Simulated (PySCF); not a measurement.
H₄Sn, charge +1, doublet, at a GFN2-xTB geometry (such geometries of metal compounds can be far from the true shape) (a state made from the parent by changing its charge; the spin is typed, not shown lowest) (all electrons, no relativity); HF/3-21G (PySCF).

This input is right and runs as meant.

Here is a job for PySCF.
```python
from pyscf import gto, scf

mol = gto.Mole()
mol.atom = '''
    Sn   -0.00000000    0.00000000    0.00000000
    H    -0.83556149    1.27089269   -0.83469882
    H    -0.20930557   -1.21031996   -1.22530410
    H    -0.18607163   -1.06230516    1.35902114
    H     1.23093869    1.00173242    0.70098178
'''
mol.basis = '3-21g'
mol.charge = 1
mol.spin = 1
mol.verbose = 4
mol.build()

mf = scf.UHF(mol)
mf.kernel()
```

It converges to -5998.15515 Eh.

Edit:
```diff
 mol.spin = 1
+mol.unit = 'Bohr'
 mol.build()
```

### Question
Predict the outcome of the edited job.

### Answer
unit='Bohr' was typed over coordinates in ångström. The run ends without an error, but with the wrong result: -5995.46448 Eh against -5998.15515 Eh for the correct input (2.69 Eh). Signs: nuclear repulsion 117.43 Eh in place of 62.14 Eh; <S^2> 0.75 in place of 0.82.

Edit:
```diff
 mol.charge = 1
-mol.spin = 1
+mol.spin = 2
 mol.build()
```

### Question
Predict the outcome of the edited job.

### Answer
spin was given the multiplicity 2S+1, but PySCF reads 2S. The program stops before any SCF cycle: `RuntimeError: Electron number 53 and spin 2 are not consistent`.

Edit:
```diff
+H     1.23093869    1.00173242    0.70098178
```

### Question
What does the program do after this edit?

### Answer
The line of atom 5 was pasted twice. The program stops before any SCF cycle: `RuntimeError: Electron number 54 and spin 1 are not consistent`.
